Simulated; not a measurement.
Geometry (Å), basis def2-TZVP:
```xyz
3

Pb    -0.02230     0.01509     1.26690
Br     1.15074    -1.66057    -0.66729
Br    -1.16831     1.72649    -0.65225
```

Output of a run of the program:

```
WARN dft: RAYON_NUM_THREADS=1 ignored (pool sized by the plan → 1); use --threads N
Functional definition: B3LYP
integrals: 0.11 GiB planned
1207 factors; integrals over basis functions are off by at most 2.3e-4 eV
mean field: 1.50 GiB planned
mean field evaluation 1: about -145344.2727 eV, gradient 9.4e0 eV
mean field evaluation 2: about -145343.6878 eV, gradient 1.4e1 eV
mean field evaluation 4: about -145344.8692 eV, gradient 3.8e-1 eV
mean field evaluation 8: about -145344.8784 eV, gradient 1.1e-1 eV
mean field evaluation 16: about -145344.8790 eV, gradient 4.5e-4 eV
mean field evaluation 32: about -145344.6000 eV, gradient 5.3e0 eV
mean field evaluation 64: about -145344.8790 eV, gradient 2.6e-2 eV
mean field evaluation 96: about -145344.8790 eV, gradient 4.0e-3 eV
mean field evaluation 128: about -145344.6127 eV, gradient 5.3e-1 eV
mean field evaluation 160: about -145344.9296 eV, gradient 5.4e-6 eV
mean field -145344.92957793 eV, -5341.3276436573 hartree, gradient 5.4e-6 eV, S^2 2.007138; 15 other end points of the search recorded, 0 dependent functions left out
the calculation of the forces begins
reference -145344.92981202 eV, -5341.3276522598 hartree; 47, 45 occupied and 99, 101 virtual orbitals, 1207 factors
relax step   1: F+E_penalty+E_count = -145345.13561496 eV  Δ(F+E_penalty+E_count) = +0.000e0 eV  max|allowed force component| = 6.178e-1 eV/Å  Δτ_max = 0.0000 Å  (621 SCF iters, accepted)
these checks for a lower state are left out or cut short: starts, cluster_reference, orbital_swaps, neighbouring_geometries, increment
integrals: 0.11 GiB planned
1207 factors; integrals over basis functions are off by at most 3.0e-4 eV
mean field: 1.50 GiB planned
mean field -145345.11718941 eV, -5341.3345382519 hartree, gradient 1.2e-5 eV, S^2 2.006622; 1 other end points of the search recorded, 0 dependent functions left out
the calculation of the forces begins
reference -145345.11742169 eV, -5341.3345467883 hartree; 47, 45 occupied and 99, 101 virtual orbitals, 1207 factors
relax step   2: F+E_penalty+E_count = -145345.33554641 eV  Δ(F+E_penalty+E_count) = -1.999e-1 eV  max|allowed force component| = 3.590e-1 eV/Å  Δτ_max = 0.1950 Å  (85 SCF iters, accepted)
these checks for a lower state are left out or cut short: starts, cluster_reference, orbital_swaps, neighbouring_geometries, increment
integrals: 0.12 GiB planned
1207 factors; integrals over basis functions are off by at most 6.3e-4 eV
mean field: 1.50 GiB planned
mean field -145345.30547365 eV, -5341.3414575703 hartree, gradient 1.6e-5 eV, S^2 2.005800; 0 other end points of the search recorded, 0 dependent functions left out
the calculation of the forces begins
reference -145345.30570226 eV, -5341.3414659714 hartree; 47, 45 occupied and 99, 101 virtual orbitals, 1207 factors
relax step   3: F+E_penalty+E_count = -145345.53611109 eV  Δ(F+E_penalty+E_count) = -2.006e-1 eV  max|allowed force component| = 3.951e-1 eV/Å  Δτ_max = 0.1951 Å  (43 SCF iters, accepted)
these checks for a lower state are left out or cut short: starts, cluster_reference, orbital_swaps, neighbouring_geometries, increment
integrals: 0.12 GiB planned
1207 factors; integrals over basis functions are off by at most 7.2e-4 eV
mean field: 1.51 GiB planned
mean field evaluation 192: about -145345.3941 eV, gradient 6.4e-2 eV
mean field -145345.40480469 eV, -5341.3451079184 hartree, gradient 1.2e-5 eV, S^2 2.005215; 0 other end points of the search recorded, 0 dependent functions left out
the calculation of the forces begins
reference -145345.40503116 eV, -5341.3451162413 hartree; 47, 45 occupied and 99, 101 virtual orbitals, 1207 factors
relax step   4: F+E_penalty+E_count = -145345.64106742 eV  Δ(F+E_penalty+E_count) = -1.050e-1 eV  max|allowed force component| = 2.955e-1 eV/Å  Δτ_max = 0.1181 Å  (40 SCF iters, accepted)
these checks for a lower state are left out or cut short: starts, cluster_reference, orbital_swaps, neighbouring_geometries, increment
integrals: 0.12 GiB planned
1207 factors; integrals over basis functions are off by at most 6.5e-4 eV
mean field: 1.50 GiB planned
mean field -145345.43093790 eV, -5341.3460682963 hartree, gradient 1.2e-5 eV, S^2 2.004961; 0 other end points of the search recorded, 0 dependent functions left out
the calculation of the forces begins
reference -145345.43116332 eV, -5341.3460765803 hartree; 47, 45 occupied and 99, 101 virtual orbitals, 1207 factors
relax step   5: F+E_penalty+E_count = -145345.66921945 eV  Δ(F+E_penalty+E_count) = -2.815e-2 eV  max|allowed force component| = 1.691e-1 eV/Å  Δτ_max = 0.0491 Å  (40 SCF iters, accepted)
these checks for a lower state are left out or cut short: starts, cluster_reference, orbital_swaps, neighbouring_geometries, increment
integrals: 0.12 GiB planned
1207 factors; integrals over basis functions are off by at most 6.3e-4 eV
mean field: 1.50 GiB planned
mean field -145345.43643515 eV, -5341.3462703166 hartree, gradient 9.4e-6 eV, S^2 2.004607; 0 other end points of the search recorded, 0 dependent functions left out
the calculation of the forces begins
reference -145345.43665928 eV, -5341.3462785530 hartree; 47, 45 occupied and 99, 101 virtual orbitals, 1207 factors
relax step   6: F+E_penalty+E_count = -145345.67701738 eV  Δ(F+E_penalty+E_count) = -7.798e-3 eV  max|allowed force component| = 1.049e-1 eV/Å  Δτ_max = 0.0704 Å  (40 SCF iters, accepted)
these checks for a lower state are left out or cut short: starts, cluster_reference, orbital_swaps, neighbouring_geometries, increment
integrals: 0.12 GiB planned
1207 factors; integrals over basis functions are off by at most 6.4e-4 eV
mean field: 1.50 GiB planned
mean field -145345.43996533 eV, -5341.3464000481 hartree, gradient 1.5e-5 eV, S^2 2.004743; 0 other end points of the search recorded, 0 dependent functions left out
the calculation of the forces begins
reference -145345.44018993 eV, -5341.3464083023 hartree; 47, 45 occupied and 99, 101 virtual orbitals, 1207 factors
relax step   7: F+E_penalty+E_count = -145345.67973039 eV  Δ(F+E_penalty+E_count) = -2.713e-3 eV  max|allowed force component| = 1.810e-2 eV/Å  Δτ_max = 0.0275 Å  (40 SCF iters, accepted)
these checks for a lower state are left out or cut short: starts, cluster_reference, orbital_swaps, neighbouring_geometries, increment
integrals: 0.12 GiB planned
1207 factors; integrals over basis functions are off by at most 6.4e-4 eV
mean field: 1.50 GiB planned
mean field evaluation 224: about -145345.4399 eV, gradient 1.9e-1 eV
mean field -145345.43995671 eV, -5341.3463997313 hartree, gradient 1.8e-5 eV, S^2 2.004718; 0 other end points of the search recorded, 0 dependent functions left out
the calculation of the forces begins
reference -145345.44018124 eV, -5341.3464079829 hartree; 47, 45 occupied and 99, 101 virtual orbitals, 1207 factors
relax step   8: F+E_penalty+E_count = -145345.67985837 eV  Δ(F+E_penalty+E_count) = -1.280e-4 eV  max|allowed force component| = 3.871e-3 eV/Å  Δτ_max = 0.0051 Å  (33 SCF iters, accepted)
these checks for a lower state are left out or cut short: starts, cluster_reference, orbital_swaps, neighbouring_geometries, increment
integrals: 0.12 GiB planned
1207 factors; integrals over basis functions are off by at most 6.4e-4 eV
mean field: 1.50 GiB planned
mean field -145345.43995519 eV, -5341.3463996754 hartree, gradient 2.1e-5 eV, S^2 2.004719; 0 other end points of the search recorded, 0 dependent functions left out
the calculation of the forces begins
reference -145345.44017972 eV, -5341.3464079269 hartree; 47, 45 occupied and 99, 101 virtual orbitals, 1207 factors
relax step   9: F+E_penalty+E_count = -145345.67985953 eV  Δ(F+E_penalty+E_count) = -1.156e-6 eV  max|allowed force component| = 5.140e-4 eV/Å  Δτ_max = 0.0005 Å  (29 SCF iters, accepted)
integrals: 0.12 GiB planned
1207 factors; integrals over basis functions are off by at most 6.4e-4 eV
mean field: 1.50 GiB planned
mean field evaluation 256: about -145344.8584 eV, gradient 3.9e0 eV
mean field -145345.43995519 eV, -5341.3463996754 hartree, gradient 2.1e-5 eV, S^2 2.004719; 3 other end points of the search recorded, 0 dependent functions left out
the calculation of the forces begins
reference -145345.44017972 eV, -5341.3464079269 hartree; 47, 45 occupied and 99, 101 virtual orbitals, 1207 factors
Total energy: -145345.68008406 eV, -5341.3552242489 hartree
Atom 0 at    -0.024716     0.011943     1.608598 Å, force    -0.000003    -0.000005     0.000514 eV/Å
Atom 1 at     0.825161    -1.181722    -0.836028 Å, force     0.000094    -0.000132    -0.000257 eV/Å
Atom 2 at    -0.840319     1.250786    -0.825201 Å, force    -0.000090     0.000137    -0.000257 eV/Å
Dipole moment:    -0.004654    -0.006134     0.662413 e Å
```

Problem. Write an input that produces this run.

Solution. The run relaxes PbBr₂ as a triplet (S² near 2), an excited spin state; the molecule's ground state is a closed-shell singlet. Several inputs could match; the one computed here: 
Input:
```yaml
crystal:
  periodic: [false, false, false]
  atoms:
    - {symbol: Pb, position_ang: [-0.02230492, 0.01509218, 1.26690282]}
    - {symbol: Br, position_ang: [1.15073651, -1.66057482, -0.66728854]}
    - {symbol: Br, position_ang: [-1.16830513, 1.72648998, -0.65224563]}
basis:
  gaussian:
    orbitals: def2-TZVP
hamiltonian:
  xc: b3lyp
  dispersion: d3bj
magnetization: {spin_polarized: true, initial_magnetization: 2}
relax: {f_tol: 0.002, max_steps: 150}
```
